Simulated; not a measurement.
Computed with an electronic-structure code on PBE0-D4/def2-TZVP structures; ΔE is electronic, products minus reactants. CCSD(T)/CBS adds triple-zeta CCSD(T) − MP2 to the extrapolated MP2 energy (def2 sets, frozen cores). This one scheme is used for every species. DFT in def2-TZVPP. def2 core potentials past Kr. For Te outer-core shells are correlated without core-valence functions, which leaves a few kJ/mol of doubt a bond. One conformer a species, not always the lowest.

Consider the substitution at a C–Si bond: `N=C([SiH3])[TeH]` + H₂S → `N=C(S)[TeH]` + SiH₄.

```
           species  r2SCAN-D4 energy (Eh)
`N=C([SiH3])[TeH]`             -653.41412
               H₂S             -399.37429
     `N=C(S)[TeH]`             -760.92747
              SiH₄             -291.85455
```

**Question.** Work out ΔE.

**Answer.** ΔE = (-760.92747) + (-291.85455) − (-653.41412) − (-399.37429) = 0.00639 Eh = +16.8 kJ/mol. CCSD(T)/CBS gives +24.3 kJ/mol.

Largest T1 diagnostic among the species: 0.013.

From PBE to PBE0 (25 % exact exchange), in def2-TZVPP and without D4, ΔE moves by +3.0 kJ/mol.

Wall-clock times of runs on species here (3 to 9 atoms): PBE0-D4/def2-TZVPP single point (4 runs), 0.25 to 3.3 s each; CCSD(T)/def2-TZVPP single point (4 runs), 0.3 s to 2.1 min each. They ran on 2 to 4 threads of Arm Neoverse V1 or Arm Neoverse V2 (where recorded). Some hosts were shared, so the times are rough. The program was a development build.
